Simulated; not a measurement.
Values are calculated unless marked as measured or tabulated.
The iron ion Fe3+, configuration [Ar] 3d5 (the NIST ground configuration). Level of theory: scalar-relativistic Kohn-Sham, PBEsol, spin-polarised, spherical densities, finite nucleus; open shells are filled with parallel spins first; Fermi nuclear charge, rms radius 3.7377 fm (a radial shooting solver on a logarithmic mesh with Libxc functionals).

Normalised radial functions P(r) = r R(r), r in bohr:

r         2p down    4s up
0.003731   0.0079   0.0399
0.004819   0.0127   0.0498
0.006275   0.0208   0.0621
0.008106   0.0334   0.0759
0.01056    0.0543   0.0918
0.01374    0.0875   0.1085
0.01775    0.1376   0.1239
0.02312    0.2163   0.1359
0.02986    0.3295   0.1396
0.03889    0.4963   0.1294
0.05063    0.7243   0.0983
0.06541    1.0053   0.0434
0.08517    1.3400  -0.0383
0.11       1.6647  -0.1310
0.1433     1.9219  -0.2136
0.1865     2.0034  -0.2418
0.241      1.8464  -0.1789
0.3138     1.4506  -0.0107
0.4053     0.9495   0.2056
0.5278     0.4814   0.3734
0.6872     0.1796   0.3607
0.8877     0.0478   0.1289
1.156      0.0076  -0.2576
1.493      0.0007  -0.6078
1.944      0.0000  -0.7683
2.532      0.0000  -0.6673
3.27       0.0000  -0.4152
4.258      0.0000  -0.1693
5.501      0.0000  -0.0441
7.163      0.0000  -0.0060

2p down: eigenvalue -734.04 eV, 0 radial nodes, <r> = 0.235 bohr, 90 % of the charge inside 0.385 bohr. 4s up (empty): eigenvalue -31.788 eV, 3 radial nodes at r = 0.0759, 0.318, 0.976 bohr, <r> = 2.23 bohr, 90 % of the charge inside 3.24 bohr.

Cost: the calculation behind this took 0.15 s of wall time on one thread (processor not recorded).
